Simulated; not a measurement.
Polarisability of the radium ion Ra4+, [Hg] 6p4, at imaginary frequency. All-electron calculation, scalar-relativistic Kohn-Sham, LB94 model potential, spin-unpolarised, spherical densities, finite nucleus; Fermi nuclear charge, rms radius 5.7211 fm. Program: a radial shooting solver on a logarithmic mesh with Libxc functionals. Response by self-consistent Sternheimer equations with the Hartree and adiabatic LDA kernel, the relativistic mass of each level held fixed and spin-orbit coupling left out.

w (hartree),alpha1(iw) (bohr^3)
0.00266,8.031
0.0143,8.030
0.0360,8.021
0.0697,7.991
0.118,7.916
0.186,7.752
0.280,7.427
0.413,6.841
0.605,5.898
0.892,4.616
1.35,3.210
2.12,1.972
3.59,1.037
6.94,0.4095
17.5,0.09860

Static values: alpha1 = 8.031 bohr^3 (1.190 angstrom^3; uncoupled 13.32). C6 = 54.02, triple-dipole C9 = 305.8 atomic units. One-pole (London) frequency 4 C6 / (3 alpha1^2) = 1.117 hartree, against 2.090 for minus the highest occupied eigenvalue.

Time and hardware: the run behind this took 1.6 s of wall time on one thread (processor not recorded).
